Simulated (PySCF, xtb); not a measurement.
C2H8N2Si2, SMILES N[Si@@H]1C=N[C@H]1[SiH3].

GFN2-xTB run with xtb 6.7.1 at its own geometry gives an orbital gap of 2.73 eV and a dipole moment of 3.33 D.

The structure is a stationary point at PBE0-D3(BJ)/def2-SVP. The structure was generated by enumeration; whether it is a known compound was not checked. One conformer was computed; it need not be the lowest.

**Question.** What does HF/def2-TZVP in PySCF give? (Estimate from the structure and the level; the computed values follow.)

**Answer.** gap 12.87 eV (levels -10.21 and 2.66 eV), dipole 3.58 D.
